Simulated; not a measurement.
Values are calculated unless marked as measured or tabulated.
The mendelevium ion Md53+, configuration [Kr] 4d10 4f1 7p1 (not the ground configuration). Level of theory: Dirac Kohn-Sham, BLYP, spin-unpolarised, spherical densities, point nucleus; open shells are shared between the two j in proportion to 2j + 1 (a radial shooting solver on a logarithmic mesh with Libxc functionals).

Unscreened Slater integrals over Kohn-Sham orbitals (cm^-1). Large and small components are both included.

F0(7p3/2,7p3/2): 178420
F2(7p3/2,7p3/2): 94854
F0(7p3/2,7p1/2): 184530
G2(7p3/2,7p1/2): 88346
F0(7p3/2,4f7/2): 245350
F2(7p3/2,4f7/2): 43915
G2(7p3/2,4f7/2): 8474.1
G4(7p3/2,4f7/2): 9246.1
F0(7p3/2,4f5/2): 245750
F2(7p3/2,4f5/2): 43497
G2(7p3/2,4f5/2): 8443.9
G4(7p3/2,4f5/2): 9173.6
F0(7p1/2,7p1/2): 191870
F0(7p1/2,4f7/2): 264960
G4(7p1/2,4f7/2): 11068
F0(7p1/2,4f5/2): 265440
G2(7p1/2,4f5/2): 10226
F0(4f7/2,4f7/2): 766470
F2(4f7/2,4f7/2): 414700
F4(4f7/2,4f7/2): 272990
F6(4f7/2,4f7/2): 200540
F0(4f7/2,4f5/2): 771840
F2(4f7/2,4f5/2): 416540
F4(4f7/2,4f5/2): 273940
G2(4f7/2,4f5/2): 410280
G4(4f7/2,4f5/2): 270000
G6(4f7/2,4f5/2): 198320
F0(4f5/2,4f5/2): 777390
F2(4f5/2,4f5/2): 418620
F4(4f5/2,4f5/2): 275080

Run time: the calculation behind this needed 0.12 s (wall time) on one thread (processor not recorded).
